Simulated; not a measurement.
A set of 12 reactions (atomization), with CCSD(T)/CBS values in kJ/mol:

| reaction | ΔE |
| --- | --- |
| `[CH3][GaH][CH2]O` → 2 C• + Ga• + 7 H• + O• | 3751.9 |
| `CB[SiH2]C` → B• + 2 C• + 9 H• + Si• | 4591.2 |
| `NC1=C[SiH]1Cl` → 2 C• + Cl• + 4 H• + N• + Si• | 3389.1 |
| `O[SiH2]C[Si](O)(Cl)Cl` → C• + 2 Cl• + 6 H• + 2 O• + 2 Si• | 4875.3 |
| `O=CCCl` → 2 C• + Cl• + 3 H• + O• | 2726.8 |
| `SC[SiH]1CN1` → 2 C• + 7 H• + N• + S• + Si• | 4212.6 |
| `C=C[SiH](Cl)/C=C\[SiH](Cl)Cl` → 4 C• + 3 Cl• + 7 H• + 2 Si• | 6208.4 |
| `BN([SiH3])CC` → B• + 2 C• + 10 H• + N• + Si• | 5451.9 |
| `CSC(C)F` → 3 C• + F• + 7 H• + S• | 4492.9 |
| `C[Si](N)(S)Cl` → C• + Cl• + 6 H• + N• + S• + Si• | 3898.7 |
| `CC(C)(C)O[Si](Cl)(Cl)OC(C)(C)C` → 8 C• + 2 Cl• + 18 H• + 2 O• + Si• | 12539.6 |
| `C=C[SiH3]` → 2 C• + 6 H• + Si• | 3236.9 |

Gas-phase electronic energies from the program, PBE0-D4/def2-TZVP geometries. CBS: MP2 limit from def2 TZ/QZ plus the TZ coupled-cluster correction, frozen cores. This one scheme is used for every species, atoms too. DFT in def2-TZVPP. B3LYP here is the variant with VWN-RPA as its local correlation; programs differ in this. No spin–orbit coupling; open shells (•) take unrestricted orbitals. Spin–orbit coupling would lower the free atoms: a little for B, C, Cl, F, O, S, Si; clearly for Ga. For Ga outer-core shells are correlated without core-valence functions, so the limit isn't a true one: a few kJ/mol of doubt a bond, and 10 to 20 or more in all where bonds break to atoms. Scalar relativity is left out up to krypton. One conformer a species, not always the lowest.

Problem. Give the mean, mean absolute and largest difference (level minus CCSD(T)/CBS, kJ/mol) for: r2SCAN-D4, PBE0-D4, ωB97X-V, B2PLYP, r2SCAN, PBE0, B3LYP, HF/def2-TZVPP, MP2/def2-TZVPP, SCS-MP2/def2-TZVPP, CCSD/def2-TZVPP, CCSD(T)/def2-TZVPP, SCS-MP2/def2-QZVPP, HF/CBS(def2). (Estimate.)

Solution. The calculation gave: 
| level | mean | mean absolute | largest |
| --- | --- | --- | --- |
| r2SCAN-D4 | 14.0 | 15.2 | 34.0 |
| PBE0-D4 | 13.1 | 26.2 | 50.4 |
| ωB97X-V | 16.1 | 17.1 | 30.3 |
| B2PLYP | -62.8 | 62.8 | -171.3 |
| r2SCAN | 5.0 | 10.7 | 24.9 |
| PBE0 | -16.2 | 25.0 | -85.0 |
| B3LYP | -63.1 | 63.1 | -197.8 |
| HF/def2-TZVPP | -1300.4 | 1300.4 | -3186.7 |
| MP2/def2-TZVPP | -52.7 | 53.2 | -91.6 |
| SCS-MP2/def2-TZVPP | -76.5 | 76.5 | -180.6 |
| CCSD/def2-TZVPP | -199.8 | 199.8 | -469.6 |
| CCSD(T)/def2-TZVPP | -128.2 | 128.2 | -295.5 |
| SCS-MP2/def2-QZVPP | 8.1 | 10.0 | 21.8 |
| HF/CBS(def2) | -1293.0 | 1293.0 | -3171.8 |

The largest T1 diagnostic in the set is 0.014, for B• (customary mark 0.045).

CCSD(T)/CBS is a level of theory with its own doubt, and the functionals carry their triple-zeta basis error, so these figures describe this set and don't rank the functionals.

Wall times of runs on species here (7 to 31 atoms): PBE0-D4/def2-TZVPP single point (12 runs), 1.9 to 25 s each on 2 to 11 threads, plus one NVIDIA H100 GPU for 3 of the runs; wB97X-V/def2-TZVPP single point (12 runs), 4.3 to 37 s each on 2 to 11 threads, plus one NVIDIA H100 GPU for 3 of the runs; PBE0-D4/def2-TZVP relaxation (12 runs), 13 s to 4.6 min each on 2 to 11 threads, plus one NVIDIA H100 GPU for 3 of the runs; PBE0-D4/def2-TZVP vibrational analysis (5 runs), 60 s to 7.2 min each on 2 to 4 threads, plus one NVIDIA H100 GPU for one of the runs. They ran on various AMD EPYC, Arm Neoverse and Intel Xeon processors (where recorded). Some hosts and some GPUs were shared, and the program was a development build.
